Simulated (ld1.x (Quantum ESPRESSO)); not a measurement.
## Scattering properties, TM potential for Pu

Pu, norm-conserving Troullier–Martins (Kleinman–Bylander form), made with ld1.x (Quantum ESPRESSO) 7.5 (LDA (PZ), scalar-relativistic). Core [Rn], reference 5f6 6d0 7s2 7p0. Waves: 7s (bound): rc 3.45 bohr; 6d (bound, empty): rc 2.45 bohr; 5f (bound): rc 1.65 bohr; 7p (bound, empty): rc 3.40 bohr. Local part: the p channel. Core correction: none.

The phase is arctan(r·u′/u) with u = r·R(r), unwrapped; energies in Ry, scanned from -2 to 5 Ry. A pole is an energy at which the radial function vanishes at the test radius. The pseudo phase is shifted by a multiple of π to meet the all-electron one at the reference energy, and phase errors are pseudo minus all-electron; the curves can meet again beyond the range given. Levels narrower than the energy grid can be missing from the lists of poles.

Question: For each channel, where are the poles, and over which energies does the pseudopotential scatter like the atom?

Answer:

```json
{"channel": "s", "radius (bohr)": "3.76", "reference energy (Ry)": "-0.30", "poles, all-electron": "0.77", "poles, pseudo": "0.83, 4.42", "unbroken range about the reference energy with phases within 0.05 rad": "below 2.0", "phase error 1 Ry above the reference energy (rad)": "+0.011"}
{"channel": "p", "radius (bohr)": "3.76", "reference energy (Ry)": "-0.08", "poles, all-electron": "-1.61, 1.90", "poles, pseudo": "0.60, 3.07", "unbroken range about the reference energy with phases within 0.05 rad": "-1.3 to 0.1", "phase error 1 Ry above the reference energy (rad)": "-1.045"}
{"channel": "d", "radius (bohr)": "3.76", "reference energy (Ry)": "-0.11", "poles, all-electron": "0.33, 3.73", "poles, pseudo": "0.37, 4.76", "unbroken range about the reference energy with phases within 0.05 rad": "below 0.8", "phase error 1 Ry above the reference energy (rad)": "+0.062"}
{"channel": "f", "radius (bohr)": "3.76", "reference energy (Ry)": "-0.16", "poles, all-electron": "-0.12, 2.41", "poles, pseudo": "-0.12, 4.68", "unbroken range about the reference energy with phases within 0.05 rad": "-0.2 to 0.0", "phase error 1 Ry above the reference energy (rad)": "+0.508"}
```

Note: ghost state, extra bound levels that the all-electron valence spectrum of the same l lacks: s at -32.6 eV. A true bound ghost makes a file unfit for plane-wave use.

Phases in the p channel:

```csv
E (Ry),all-electron,pseudo
-2.00,1.322,-1.771
-1.52,-1.697,-1.802
-1.04,-1.818,-1.851
-0.56,-1.926,-1.943
-0.08,-2.209,-2.209
0.40,-3.561,-4.112
0.88,-4.423,-5.332
1.36,-4.616,-7.301
1.84,-4.704,-7.648
2.32,-4.766,-7.762
2.80,-4.828,-7.826
3.28,-4.921,-7.875
3.76,-5.158,-7.928
4.24,-6.562,-8.011
4.72,-7.520,-8.289
```

The phases are scanned on a grid, which can step over a narrow ghost, so a range of agreement may be shorter than given.

Run time: the run behind this needed 4.7 s of wall time on one thread (processor not recorded).
